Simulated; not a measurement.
Start from `CCB(C)F` and change one atom or group to get `C[Se]B(C)F`.

PBE0-D4/def2-TZVP geometries, multiplicity 1. Each molecule was computed in one conformer, which needn't be the lowest.

Scalar relativity is left out up to krypton. Spin–orbit coupling is left out; it splits and shifts lone-pair levels of the heavy atoms by tenths of an eV.

```json
{"property": "size of the dipole moment (PBE/def2-TZVPP) / D", "`CCB(C)F`": "1.23"}
{"property": "LUMO energy (PBE/def2-TZVPP) / eV", "`CCB(C)F`": "-0.94"}
{"property": "HOMO–LUMO gap (PBE0/def2-TZVPP) / eV", "`CCB(C)F`": "8.48"}
{"property": "ideal-gas entropy at 298 K and 1 bar (rigid rotor, harmonic PBE0-D4/def2-TZVP) / J/(mol·K)", "`CCB(C)F`": "351"}
{"property": "size of the dipole moment (ωB97M-V/def2-TZVPP) / D", "`CCB(C)F`": "1.29"}
{"property": "HOMO–LUMO gap (PBE/def2-TZVPP) / eV", "`CCB(C)F`": "5.96"}
```

What does the change do to each property? (An estimate is asked.)

Computed: 
```tsv
property	`C[Se]B(C)F`	shift
size of the dipole moment (PBE/def2-TZVPP) / D	2.44	1.21
LUMO energy (PBE/def2-TZVPP) / eV	-1.15	-0.21
HOMO–LUMO gap (PBE0/def2-TZVPP) / eV	6.76	-1.72
ideal-gas entropy at 298 K and 1 bar (rigid rotor, harmonic PBE0-D4/def2-TZVP) / J/(mol·K)	370	19
size of the dipole moment (ωB97M-V/def2-TZVPP) / D	2.51	1.22
HOMO–LUMO gap (PBE/def2-TZVPP) / eV	4.72	-1.24
```

With PBE0 the HOMO rises by 1.39 eV and the LUMO falls by 0.33 eV, so the gap narrows by about 1.72 eV. PBE moves the HOMO by 1.03 eV and ωB97M-V by 1.57 eV. The zero-point energy changes by -70.3 kJ/mol with -6 modes. Dipoles are sizes alone; their direction can turn. Modes under 60 cm⁻¹, often nearly free rotors, make the harmonic entropy too high.

Positive LUMOs are unbound, so they and the gaps depend on the basis.

Wall times of runs on species here (11 to 13 atoms): PBE0-D4/def2-TZVPP single point (2 runs), 2.1 to 6 s each; B97M-V/def2-TZVPP single point (2 runs), 5.5 to 18 s each; wB97M-V/def2-TZVPP single point (2 runs), 7.5 to 22 s each; PBE0-D4/def2-TZVP relaxation (2 runs), 44 to 46 s each; PBE0-D4/def2-TZVP vibrational analysis (2 runs), 2.1 to 5.4 min each. They ran on 4 threads of Intel Xeon at 2.6 GHz (where recorded). Some hosts were shared, so the times are rough. The program was a development build.
